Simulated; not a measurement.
A made-up structure of CH$_{3}$BF$_{2}$, singlet:

```xyz
7
angstrom
B -0.4983 0.7953 -0.0850
C 0.3394 -0.5324 0.0543
F 0.6240 -0.8780 1.3431
F -0.2409 -1.6196 -0.5311
H -0.4530 -2.3752 -0.9918
H -0.3584 1.6535 0.7289
H 1.3083 -0.3698 -0.4570
```

It is relaxed with PBE-D4/def2-SVP and then PBE0-D4/def2-TZVP. Atoms count as bonded within 1.22 times the sum of their covalent radii (H–H: 0.88 Å). The end point is not checked to be a true minimum.

**Question.** Does its bonding change? (A judgement: the text doesn't fix the answer.)

**Answer.** The calculation gives: Yes. Formed: none; broken: C2–F4.

Where it ends: The first stage lowers the energy by 5.63 eV in 46 steps. It ends as a complex of CH₂BF ([BH][CH][F]) + HF:
```xyz
7
angstrom
B 0.1094 1.2570 0.6668
C 0.0743 -0.0158 0.1011
F 0.4964 -1.1620 0.7054
F 0.0043 -3.0308 -1.1646
H 0.2441 -2.5504 -0.4077
H 0.1015 2.3605 1.0632
H -0.3088 -0.1847 -0.9028
```

Labels in which every atom is bracketed show which atoms are joined, not bond orders.

For scale, one of the runs: PBE0-D4/def2-TZVP relaxation, 142 basis functions, launched by `dft run in.yaml --threads 2 --pin off --events-out ev --progress --plain --max-ram 4352MiB`. The run took about 21 s on 2 CPU threads of an Arm Neoverse V1 (shared host).
